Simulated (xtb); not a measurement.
xtb was given this input:
```
$ xtb mol.xyz --gfn 2 --opt vtight --json

# file mol.xyz
4

Sb     0.01145443     0.00709081     0.98828995
Br     0.55693726    -2.17006502    -0.35692121
Br     1.58667001     1.51556464    -0.28714272
Br    -2.08241174     0.58894406    -0.31817458
```

### Question
What does this run give for the dipole moment, HOMO-LUMO gap?

### Answer

```yaml
dipole_moment: 6.94 D
HOMO-LUMO gap: 3.87 eV
```
